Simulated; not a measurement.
Input (MP2/6-31G*):

Input:
```yaml
crystal:
  periodic: [false, false, false]
  atoms:
    - {symbol: C, position_ang: [-0.60931400, -0.07150300, -0.00816700]}
    - {symbol: C, position_ang: [0.60862300, -0.07740300, 0.00545400]}
    - {symbol: H, position_ang: [-1.68778800, -0.07517700, -0.02039000]}
    - {symbol: H, position_ang: [1.68701500, -0.09152500, 0.01735300]}
    - {symbol: H, position_ang: [0.00492000, 1.06014000, 0.01931100]}
basis:
  gaussian:
    orbitals: 6-31G*
total_charge: 1
magnetization: {spin_polarized: false}
correlation: {method: mp2, electrons: outside_noble_gas}
```

Output:

```
Functional definition: HF
integrals: 0.00 GiB planned
384 factors; integrals over basis functions are off by at most 8.6e-4 eV
mean field: 0.06 GiB planned
mean field evaluation 1: about -2095.5436 eV, gradient 2.5e1 eV
mean field evaluation 2: about -2095.5523 eV, gradient 2.5e1 eV
mean field evaluation 4: about -2097.3113 eV, gradient 1.4e0 eV
mean field evaluation 8: about -2097.3198 eV, gradient 1.5e-4 eV
mean field -2097.31980061 eV, -77.0750810581 hartree, gradient 1.5e-6 eV, S^2 0.000000; 0 other end points of the search recorded, 0 dependent functions left out
2 core orbitals not correlated
reference -2097.31980061 eV, -77.0750810581 hartree; 5, 5 occupied and 29, 29 virtual orbitals, 384 factors
second order -6.49297056 eV of doubles, -0.00000000 eV of singles
Total energy: -2103.81277118 eV, -77.3136933252 hartree
```

The dipole moment of an ion depends on the origin.

The geometry given is a B3LYP-D3(BJ)/def2-TZVP minimum.
